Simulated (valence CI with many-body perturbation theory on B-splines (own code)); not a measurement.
Which ion has this spectrum?

A relativistic CI+MBPT calculation for an atom or ion with 14 electrons gives these levels (eV):

```tsv
J	Parity	E	g
0	even	0.0	
1	even	869.8	1.48
2	even	881.0	1.15
2	odd	1100.8	1.49
1	odd	1132.0	1.04
2	odd	1147.9	0.75
1	odd	1209.3	0.89
2	odd	1364.2	1.27
3	odd	1366.8	1.09
1	even	1384.8	0.46
2	even	1394.5	1.10
3	even	1595.2	1.33
2	even	1613.2	1.03
2	even	1760.5	1.31
```

The energies are calculated, and their last digits are not significant.

Which is it?
A. Th76+
B. Pa77+
C. Ra74+
D. Ac75+

D. Ac75+, ground level (3s^2 3p1/2^2) J=0.

The calculation behind this needed 2.2 min of wall time on one thread of Intel Xeon Platinum 8488C (Sapphire Rapids). The host was shared, so the time is rough.
